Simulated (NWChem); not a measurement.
System: AlH$_{4}$SO$_{2}$F; SMILES of its parts S.[OH][Al]([OH])[F]

Input file for NWChem:

```
start job
memory heap 200 mb stack 900 mb global 1100 mb
geometry units angstroms noautosym nocenter noautoz
  Al     0.106739    -0.589660     0.129062
  F     -1.074286    -0.700593    -1.058051
  O     -0.407092    -0.488120     1.765860
  H     -0.295256    -1.208388     2.388060
  O      1.643179    -1.254402    -0.196841
  H      1.917542    -1.531079    -1.071835
  S      0.208577     1.933044     0.052989
  H     -1.006009     1.981672    -0.539806
  H     -0.311788     1.814077     1.299607
end
basis spherical
  * library pcsseg-1
end
dft
  xc slater vwn_5
  iterations 150
end
property
  shielding
end
task dft property
```

Parts of the log:

```
             Northwest Computational Chemistry Package (NWChem) 7.3.0
             --------------------------------------------------------

                             Geometry "geometry" -> ""
                             -------------------------

 Output coordinates in angstroms (scale by  1.889725989 to convert to a.u.)

  No.       Tag          Charge          X              Y              Z
 ---- ---------------- ---------- -------------- -------------- --------------
    1 Al                  13.0000     0.10673900    -0.58966000     0.12906200
    2 F                    9.0000    -1.07428600    -0.70059300    -1.05805100
    3 O                    8.0000    -0.40709200    -0.48812000     1.76586000
    4 H                    1.0000    -0.29525600    -1.20838800     2.38806000
    5 O                    8.0000     1.64317900    -1.25440200    -0.19684100
    6 H                    1.0000     1.91754200    -1.53107900    -1.07183500
    7 S                   16.0000     0.20857700     1.93304400     0.05298900
    8 H                    1.0000    -1.00600900     1.98167200    -0.53980600
    9 H                    1.0000    -0.31178800     1.81407700     1.29960700

 Effective nuclear repulsion energy (a.u.)     299.2408608970

                              NWChem Property Module
                              ----------------------

  itol2e modified to match energy
  convergence criterion.

                                 NWChem DFT Module
                                 -----------------

 Summary of "ao basis" -> "ao basis" (spherical)
 ------------------------------------------------------------------------------
       Tag                 Description            Shells   Functions and Types
 ---------------- ------------------------------  ------  ---------------------
 Al                         pcsseg-1                10       24   4s5p1d
 F                          pcsseg-1                 7       17   3s3p1d
 O                          pcsseg-1                 7       17   3s3p1d
 H                          pcsseg-1                 3        5   2s1p
 S                          pcsseg-1                10       24   4s5p1d

  itol2e modified to match energy
  convergence criterion.

            General Information
            -------------------
          SCF calculation type: DFT
          Wavefunction type:  closed shell.
          No. of atoms     :     9
          No. of electrons :    58
           Alpha electrons :    29
            Beta electrons :    29
          Charge           :     0
          Spin multiplicity:     1
          Use of symmetry is: off; symmetry adaption is: off
          Maximum number of iterations: 150
          AO basis - number of functions:   119
                     number of shells:    53
          Convergence on energy requested:  1.00D-07
          Convergence on density requested:  1.00D-05
          Convergence on gradient requested:  5.00D-04

              XC Information
              --------------
                        Slater Exchange Functional  1.000 local
                      VWN V Correlation Functional  1.000 local

             Grid Information
             ----------------
          Grid used for XC integration:  fine
          Radial quadrature: Mura-Knowles
          Angular quadrature: Lebedev.
          Tag              B.-S. Rad. Rad. Pts. Rad. Cut. Ang. Pts.
          ---              ---------- --------- --------- ---------
          Al                  1.25      123          10.0       770
          F                   0.50       70          10.0       590
          O                   0.60       70          11.0       590
          H                   0.35       60          12.0       590
          S                   1.00      123          11.0       770
          Grid pruning is: on
          Number of quadrature shells:   696
          Spatial weights used:  Erf1

      Superposition of Atomic Density Guess
      -------------------------------------

 Sum of atomic energies:        -890.15625461

      Non-variational initial energy
      ------------------------------

 Total energy =    -891.104845
 1-e energy   =   -1828.395260
 2-e energy   =     638.049554
 HOMO         =      -0.386207
 LUMO         =      -0.024254

   convergence    iter        energy       DeltaE   RMS-Dens  Diis-err
 ---------------- ----- ----------------- --------- --------- ---------
 d= 0,ls=0.0,diis     1   -889.1307176518 -1.19D+03  1.83D-02  2.95D+00
 d= 0,ls=0.0,diis     2   -888.6428041707  4.88D-01  1.36D-02  7.76D+00
 d= 0,ls=0.0,diis     3   -889.3274574755 -6.85D-01  1.86D-03  2.81D-01
 d= 0,ls=0.0,diis     4   -889.3482617205 -2.08D-02  7.58D-04  1.70D-02
 d= 0,ls=0.0,diis     5   -889.3494368566 -1.18D-03  3.21D-04  7.22D-03
  Resetting Diis
 d= 0,ls=0.0,diis     6   -889.3499965326 -5.60D-04  9.75D-05  2.80D-04
 d= 0,ls=0.0,diis     7   -889.3500280415 -3.15D-05  4.26D-05  9.79D-06
 d= 0,ls=0.0,diis     8   -889.3500269300  1.11D-06  2.44D-05  2.17D-05
 d= 0,ls=0.0,diis     9   -889.3500292314 -2.30D-06  4.13D-06  9.38D-07
 d= 0,ls=0.0,diis    10   -889.3500293038 -7.24D-08  1.05D-06  4.10D-08

         Total DFT energy =     -889.350029303770
      One electron energy =    -1833.925285542539
           Coulomb energy =      714.751646797146
    Exchange-Corr. energy =      -69.417251455398
 Nuclear repulsion energy =      299.240860897020

 Numeric. integr. density =       57.999999055990

                       DFT Final Molecular Orbital Analysis
                       ------------------------------------

 Vector   27  Occ=2.000000D+00  E=-2.770099D-01
              MO Center=  1.1D+00, -1.0D+00,  4.9D-02, r^2= 2.5D+00
   Bfn.  Coefficient  Atom+Function         Bfn.  Coefficient  Atom+Function
  ----- ------------  ---------------      ----- ------------  ---------------
    70      0.316656  5 O  px                73      0.311639  5 O  px
    75      0.206966  5 O  pz                72      0.205284  5 O  pz
    67      0.174476  5 O  px                51      0.166371  3 O  px
    48      0.164724  3 O  px                31      0.122234  2 F  px
    69      0.113648  5 O  pz                66      0.108617  5 O  s

 Vector   28  Occ=2.000000D+00  E=-2.601889D-01
              MO Center=  3.3D-01, -6.2D-01,  8.2D-01, r^2= 3.4D+00
   Bfn.  Coefficient  Atom+Function         Bfn.  Coefficient  Atom+Function
  ----- ------------  ---------------      ----- ------------  ---------------
    51      0.337974  3 O  px                48      0.318887  3 O  px
    74      0.248373  5 O  py                71      0.238975  5 O  py
    45      0.175910  3 O  px               103      0.166406  7 S  py
   100      0.156436  7 S  py                68      0.131205  5 O  py
    75     -0.127482  5 O  pz                72     -0.122906  5 O  pz

 Vector   29  Occ=2.000000D+00  E=-2.580110D-01
              MO Center=  8.8D-01, -9.5D-01,  4.5D-01, r^2= 2.8D+00
   Bfn.  Coefficient  Atom+Function         Bfn.  Coefficient  Atom+Function
  ----- ------------  ---------------      ----- ------------  ---------------
    74      0.332571  5 O  py                71      0.312001  5 O  py
    51     -0.215600  3 O  px                73      0.196293  5 O  px
    48     -0.193868  3 O  px                70      0.180098  5 O  px
    68      0.172558  5 O  py                52     -0.166854  3 O  py
    49     -0.145059  3 O  py                53     -0.116590  3 O  pz

 Vector   30  Occ=0.000000D+00  E=-4.793621D-02
              MO Center= -3.0D-01,  1.9D+00, -5.8D-02, r^2= 3.1D+00
   Bfn.  Coefficient  Atom+Function         Bfn.  Coefficient  Atom+Function
  ----- ------------  ---------------      ----- ------------  ---------------
   111      1.123665  8 H  s                104      0.788635  7 S  pz
   116     -0.659213  9 H  s                102      0.494603  7 S  px
   110      0.376084  8 H  s                 89     -0.302345  7 S  s
   101      0.275782  7 S  pz               115     -0.271464  9 H  s
     4      0.187889  1 Al s                 99      0.184368  7 S  px

[...]

          -----------------------------------------
          Chemical Shielding Tensors (GIAO, in ppm)
          -----------------------------------------

                                NWChem CPHF Module
                                ------------------

  scftype          =     RHF
  nclosed          =       29
  nopen            =        0
  variables        =     2610
  # of vectors     =        3
  tolerance        = 0.10D-03
  level shift      = 0.00D+00
  max iterations   =       50
  max subspace     =       30

 SCF residual:    5.5455527920390322E-005

Iterative solution of linear equations
  No. of variables     2610
  No. of equations        3
  Maximum subspace       30
        Iterations       50
       Convergence  1.0D-04

   iter   nsub   residual    time
   ----  ------  --------  ---------
     1      3    2.42D-05      29.2

      Atom:    1  Al
        Diamagnetic
    795.1849     -0.5628      0.3927
     -0.5628    798.6509      0.0987
      0.3927      0.0987    796.3136

        Paramagnetic
   -302.9179    -24.3322    -22.2578
    -24.3322   -403.4147     12.7581
    -22.2578     12.7581   -309.0443

        Total Shielding Tensor
    492.2670    -24.8951    -21.8651
    -24.8951    395.2362     12.8568
    -21.8651     12.8568    487.2692

           isotropic =     458.2575
          anisotropy =      89.3586

          Principal Components and Axis System
                 1           2           3
              517.8299    468.3021    388.6405

      1         0.7481      0.6270      0.2171
      2        -0.2177     -0.0772      0.9730
      3        -0.6268      0.7752     -0.0787

      Atom:    2  F
        Diamagnetic
    474.5508      2.3524     13.3821
      2.3524    464.2409      2.3704
     13.3821      2.3704    474.2842

        Paramagnetic
   -135.9047     23.0437     57.6290
     23.0437   -167.4313     18.7147
     57.6290     18.7147   -158.6653

        Total Shielding Tensor
    338.6462     25.3961     71.0112
     25.3961    296.8096     21.0851
     71.0112     21.0851    315.6189

           isotropic =     317.0249
          anisotropy =     137.6607

          Principal Components and Axis System
                 1           2           3
              408.7987    287.0866    255.1893

      1         0.7310     -0.2075     -0.6501
      2         0.2827      0.9591      0.0117
      3         0.6211     -0.1924      0.7598

      Atom:    3  O
        Diamagnetic
    374.1230     -1.4248     -6.0087
     -1.4248    386.3248    -10.3072
     -6.0087    -10.3072    405.4805

        Paramagnetic
    -99.6806      8.6533    -24.5172
      8.6533    -79.0785     -5.5340
    -24.5172     -5.5340    -81.0527

        Total Shielding Tensor
    274.4424      7.2285    -30.5259
      7.2285    307.2463    -15.8412
    -30.5259    -15.8412    324.4277

           isotropic =     302.0388
          anisotropy =      66.8293

          Principal Components and Axis System
                 1           2           3
              346.5917    299.5432    259.9816

      1        -0.3904     -0.1784      0.9032
      2        -0.4047      0.9144      0.0057
      3         0.8269      0.3633      0.4292

      Atom:    4  H
        Diamagnetic
     20.9955     -1.1606     -0.2634
     -1.1606     33.2997    -12.6041
     -0.2634    -12.6041     37.4509

        Paramagnetic
      0.7497      0.7569     -0.1771
      0.7569     -1.0148      1.5015
     -0.1771      1.5015     -2.1967

        Total Shielding Tensor
     21.7452     -0.4038     -0.4405
     -0.4038     32.2850    -11.1025
     -0.4405    -11.1025     35.2542

           isotropic =      29.7615
          anisotropy =      22.8145

          Principal Components and Axis System
                 1           2           3
               44.9711     22.8793     21.4340

      1        -0.0028     -0.4639      0.8859
      2        -0.6585      0.6675      0.3475
      3         0.7526      0.5824      0.3074

      Atom:    5  O
        Diamagnetic
    394.8652    -12.2622    -10.8784
    -12.2622    379.8505      7.8535
    -10.8784      7.8535    389.7331

        Paramagnetic
    -62.3388     -5.0671      1.6289
     -5.0671    -66.6177     -5.2672
      1.6289     -5.2672   -108.8881

        Total Shielding Tensor
    332.5264    -17.3292     -9.2495
    -17.3292    313.2327      2.5863
     -9.2495      2.5863    280.8450

           isotropic =     308.8680
          anisotropy =      52.8170

          Principal Components and Axis System
                 1           2           3
              344.0794    303.2914    279.2333

      1         0.8573      0.4840      0.1756
      2        -0.4938      0.8694      0.0146
      3        -0.1456     -0.0993      0.9844

      Atom:    6  H
        Diamagnetic
     27.7746     -5.1721     -8.8456
     -5.1721     24.6069      7.3266
     -8.8456      7.3266     38.8218

        Paramagnetic
     -0.1128      0.9638      1.1332
      0.9638      0.3782     -1.1247
      1.1332     -1.1247     -2.7651

        Total Shielding Tensor
     27.6618     -4.2084     -7.7123
     -4.2084     24.9851      6.2019
     -7.7123      6.2019     36.0568

           isotropic =      29.5679
          anisotropy =      21.1105

          Principal Components and Axis System
                 1           2           3
               43.6416     23.2184     21.8437

      1        -0.4811      0.7498      0.4543
      2         0.3724     -0.2944      0.8802
      3         0.7937      0.5926     -0.1375

      Atom:    7  S
        Diamagnetic
   1055.3829     -0.0156      0.4477
     -0.0156   1059.7357     -0.4228
      0.4477     -0.4228   1056.6320

        Paramagnetic
   -456.5557    -26.4825     66.1539
    -26.4825   -407.4082     -1.6484
     66.1539     -1.6484   -295.5767

        Total Shielding Tensor
    598.8272    -26.4981     66.6016
    -26.4981    652.3274     -2.0712
     66.6016     -2.0712    761.0553

           isotropic =     670.7367
          anisotropy =     172.5960

          Principal Components and Axis System
                 1           2           3
              785.8007    658.4382    567.9711

      1         0.3448     -0.2341      0.9090
      2        -0.0830      0.9570      0.2779
      3         0.9350      0.1712     -0.3106

      Atom:    8  H
        Diamagnetic
     36.0812     -2.3719      8.8739
     -2.3719     23.6927     -1.2533
      8.8739     -1.2533     23.8848

        Paramagnetic
     -2.8523      0.8908     -1.9873
      0.8908      1.2248      0.0513
     -1.9873      0.0513      2.6788

        Total Shielding Tensor
     33.2289     -1.4810      6.8867
     -1.4810     24.9175     -1.2020
      6.8867     -1.2020     26.5635

           isotropic =      28.2366
          anisotropy =      14.3821

          Principal Components and Axis System
                 1           2           3
               37.8247     24.6615     22.2237

      1         0.8371      0.1728     -0.5190
      2        -0.1452      0.9850      0.0937
      3         0.5274     -0.0031      0.8496

      Atom:    9  H
        Diamagnetic
     20.3442      0.1596     -7.4025
      0.1596     24.2785     -0.6409
     -7.4025     -0.6409     36.5890

        Paramagnetic
      0.2384      0.1165      2.5215
      0.1165      0.8424     -0.8115
      2.5215     -0.8115     -1.5128

        Total Shielding Tensor
     20.5825      0.2761     -4.8810
      0.2761     25.1209     -1.4524
     -4.8810     -1.4524     35.0762

           isotropic =      26.9265
          anisotropy =      14.7389

          Principal Components and Axis System
                 1           2           3
               36.7525     24.9395     19.0877

      1        -0.2887     -0.0626      0.9554
      2        -0.1254      0.9917      0.0271
      3         0.9492      0.1120      0.2941
```

Level: LDA (Slater exchange, VWN5)/pcSseg-1, GIAO. All runs use the structure optimised with PBE0/def2-SVP. The printed shielding anisotropy is the first printed principal value minus the mean of the other two.
